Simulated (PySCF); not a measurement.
**Basis and Hamiltonian dependence of the ionisation energy of At⁺**

At⁺ [Xe] 4f14 5d10 6s2 6p4 (3P) → At²⁺ [Xe] 4f14 5d10 6s2 6p3 (4S). Calculated with PySCF 2.14 from differences of total energies of unrestricted determinants, without spin-orbit coupling. Values in eV.

```tsv
basis	Hamiltonian	functions	UHF	LDA	PBE0	MP2 (valence)	CCSD(T) (valence)	CCSD(T) (valence and next inner shell)
cc-pVDZ-PP with ECP60MDF	ECP	23	16.622	n/a	n/a	16.993	17.037	n/a
aug-cc-pVDZ-PP with ECP60MDF	ECP	32	16.590	18.025	17.677	16.974	17.030	n/a
aug-cc-pwCVDZ-PP with ECP60MDF	ECP	48	16.595	18.034	17.683	17.009	n/a	17.152
aug-cc-pVTZ-PP with ECP60MDF	ECP	55	16.642	18.059	17.721	17.259	17.405	n/a
def2-TZVPPD with the def2 core potential (60 electrons)	ECP	59	16.644	18.064	17.727	17.251	17.399	17.494
aug-cc-pVTZ-PP with one added diffuse shell each of d, f type with ECP60MDF	ECP	67	16.642	18.059	17.721	17.260	17.407	n/a
ANO-RCC-VTZP	spin-free X2C	93	16.690	18.112	17.773	17.365	17.528	17.701
aug-cc-pwCVTZ-PP with ECP60MDF	ECP	96	16.649	18.070	17.733	17.299	17.453	n/a
x2c-TZVPPall with one added diffuse shell each of s, p, d, f type	spin-free X2C	99	16.668	18.102	17.757	17.279	17.429	17.519
aug-cc-pVQZ-PP with one added diffuse shell each of s, p, d, f, g type with ECP60MDF	ECP	117	16.641	18.063	17.721	17.375	n/a	n/a
aug-cc-pVQZ-DK3	spin-free X2C	118	16.656	n/a	n/a	17.385	17.544	n/a
aug-cc-pwCVTZ-DK3	spin-free X2C	125	16.658	18.094	17.746	17.311	17.464	n/a
aug-cc-pwCVTZ-DK3 with one added diffuse shell each of s, d, f type	spin-free X2C	138	16.658	18.094	17.746	17.312	n/a	n/a
x2c-QZVPPall	spin-free X2C	142	16.654	18.087	17.739	17.377	n/a	n/a
```

Frozen in the all-electron rows: valence: [Xe] 4f14 5d10; valence and next inner shell: [Kr] 4d10 4f14; with a core potential, the same shells as far as they lie outside it.

Spin-orbit coupling is strong in these open shells (close to jj coupling), so the scalar numbers refer to model states.

Between the lowest levels the reference is 17.88 ± 0.02 eV (semi-empirical (NIST evaluation); NIST Atomic Spectra Database, ionization energies); it includes spin-orbit coupling, which these numbers lack.
